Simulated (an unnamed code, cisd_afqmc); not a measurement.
Species: BaF, charge 1, singlet. BaF+ (SMILES [F][Ba+]).
B3LYP-D3(BJ)/def2-TZVP minimum from the unnamed code:
```xyz
2

Ba     0.0000     0.0000    -0.2900
F      0.0000     0.0000     1.8044
```
Charge +1, spin multiplicity 1.

Total energies in def2-SVP, 8 correlated electrons, 5 frozen orbitals. Radicals and triplets start from unrestricted determinants; spin-orbit coupling is neglected. Cores are frozen in correlated methods (noble-gas shells, and filled d and f shells in the p block). Past Kr the def2 sets carry scalar-relativistic core potentials. AFQMC/CISD: phaseless, guided by CISD from CCSD amplitudes; bars are statistical, one sigma. Outlying blocks are dropped, and bars are widened where a walk drifts. Over all cases where full CI ran beside it in this data, AFQMC minus full CI had a median of +0.1 mEh and passed +0.4 mEh in a tenth of the cases. The spin of BaF+ ([F][Ba+], singlet) was assumed, and the state is the lowest solution found for it.

The bar of a AFQMC/CISD walk is widened from 0.31 to 0.40 mEh, since its error had not levelled off in the blocking analysis, or few joins of blocks were possible.

```tsv
method	program	energy (Eh)	minus CCSDTQ (mEh)
HF	unnamed code	-124.35032	211.57
MP2	unnamed code	-124.56041	1.48
CCSD	unnamed code	-124.55796	3.93
CCSD(T)	unnamed code	-124.56133	0.56
CCSDT(Q)	unnamed code	-124.56198	-0.09
CCSDTQ	unnamed code	-124.56189	0.00
AFQMC/CISD	cisd_afqmc	-124.5622 ± 0.0004	-0.3 ± 0.4
```

Rough core times of the unnamed code's runs on a shared machine: CCSD(T) under 20 s, CCSDT(Q) under 20 s, CCSDTQ 3 min.
